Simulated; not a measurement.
Values are calculated unless marked as measured or tabulated.
Species: Cd V. Configuration: [Kr] 4d6 5p2 (not the ground configuration). Code: a radial shooting solver on a logarithmic mesh with Libxc functionals. Model: scalar-relativistic Kohn-Sham, r2SCAN, spin-polarised, spherical densities, finite nucleus; open shells are filled with parallel spins first (spin-orbit coupling, left out, can overturn this in heavy ions); meta-GGA in the generalised Kohn-Sham scheme; Fermi nuclear charge, rms radius 4.6087 fm.

Unscreened Slater integrals over Kohn-Sham orbitals (hartree). They are taken over the spin-up orbitals. Empty in this configuration: 5s.

\begin{tabular}{lr}
integral & value \\ \hline
F0(5p,5p) & 0.39423 \\
F2(5p,5p) & 0.21639 \\
F0(5p,4d) & 0.48178 \\
F2(5p,4d) & 0.15357 \\
G1(5p,4d) & 0.052029 \\
G3(5p,4d) & 0.048755 \\
F0(5p,4p) & 0.49260 \\
F2(5p,4p) & 0.13249 \\
G0(5p,4p) & 0.027326 \\
G2(5p,4p) & 0.035828 \\
F0(5p,4s) & 0.49681 \\
G1(5p,4s) & 0.037645 \\
F0(5p,5s) & 0.41510 \\
G1(5p,5s) & 0.28106 \\
F0(4d,4d) & 0.82360 \\
F2(4d,4d) & 0.42068 \\
F4(4d,4d) & 0.27961 \\
F0(4d,4p) & 0.88708 \\
F2(4d,4p) & 0.45248 \\
G1(4d,4p) & 0.57409 \\
G3(4d,4p) & 0.35590 \\
F0(4d,4s) & 0.91227 \\
G2(4d,4s) & 0.43434 \\
F0(4d,5s) & 0.52999 \\
G2(4d,5s) & 0.075899 \\
F0(4p,4p) & 0.96862 \\
F2(4p,4p) & 0.51200 \\
F0(4p,4s) & 1.0020 \\
G1(4p,4s) & 0.68456 \\
F0(4p,5s) & 0.54372 \\
G1(4p,5s) & 0.043219 \\
F0(4s,4s) & 1.0398 \\
F0(4s,5s) & 0.54889 \\
G0(4s,5s) & 0.029621 \\
F0(5s,5s) & 0.44144 \\
\end{tabular}

Derived for the open shells (J is the average intra-shell exchange parameter used in DFT+U). 4d: Racah B = F2/49 - 5 F4/441 = 0.005415 hartree, C = 35 F4/441 = 0.02219 hartree, C/B = 4.10, F4/F2 = 0.665, J = (F2 + F4)/14 = 0.05002 hartree. 5p: J = F2/5 = 0.04328 hartree.

The calculation behind this took 0.26 s of wall time on one thread (processor not recorded).
